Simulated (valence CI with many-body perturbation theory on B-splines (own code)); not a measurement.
# Rf: key properties

Method: configuration interaction combined with many-body perturbation theory (CI+MBPT): four valence electrons over a frozen Dirac-Fock core [Rn] 5f14, radial functions for each j: 9 s, 9 p, 10 d, 8 f, 5 g, 3 h, 1 i, with the one-electron correlation potential Σ1 (screened to all orders), the two-electron term Σ2, the three-electron term Σ3, Breit, model QED; selected single and double excitations, second order for the rest, scaled by the run's own slope (own B-spline code, finite nucleus).

With an open or low-lying d shell, typical errors are a few hundred cm⁻¹, and configurations can be misplaced against each other by 1,000 to 3,000. Among the levels kept, up to 400 cm⁻¹ of a level comes from second order outside the variational space, and about a tenth of that is noise between levels of different J, which matters for small intervals.

Names give the largest LS component (configuration and term), which can be under half, so a name can repeat, a term be missing and a line seem to break the LS rules; names also repeat where a configuration has a term twice.

Rates and lifetimes use the calculated energies. Strong lines usually hold to 10 to 20 %, long lifetimes can be off by a factor of two.

Problem. What is the ground level?

Solution. 6d²7s² ³F_2, composition 76 % 6d²7s² ³F + 13 % 6d²7s² ¹D, g = 0.728.

Problem. Where does the other parity begin?

Solution. At 6d7s²7p ³F°_2, 0.4228 eV.

Problem. How well does LS coupling describe the low levels?

Solution. Among the lowest 20 levels the leading LS term, summed over configurations, holds 75 % on average. For single configurations the figures are 62 % in LS and 70 % in jj coupling. Terms mix most in the J = 2 level at 1.477 eV, where the leading one holds 36 %.

Problem. What is the ionisation energy?

Solution. 6.2 eV; NIST lists 6.02 ± 0.04 eV (theoretical).

Problem. Name the longest-lived excited levels whose lifetime is computed, and their main decay.

Solution. 6d²7s² ³P_0 at 0.6080 eV lives 149 s, mostly by E2 to 6d²7s² ³F_2; 6d²7s² ³F_4 at 1.016 eV lives 1.48 s, mostly by M1 to 6d²7s² ³F_3; 6d²7s² ³P_1 at 1.024 eV lives 1.02 s, mostly by M1 to 6d²7s² ³P_0.

Problem. Among levels below 4.623 eV, which E1 lines absorb most strongly from the ground level?

Solution. to 6d7s²8p ³D°_1 at 279.8 nm, f = 0.0389; to 6d²7s7p ⁵F°_3 at 311.4 nm, f = 0.0389; to 6d²7s7p ⁵D°_2 at 298.8 nm, f = 0.0379.

Problem. How is the term ³F of the ground level split?

Solution. J = 2 at 0.0000, J = 3 at 0.5871, J = 4 at 1.016 eV.

Timing: a run of the calculation behind this took 12 min of wall time on one thread of Intel Xeon at 2.3 GHz. The host was shared with other jobs.
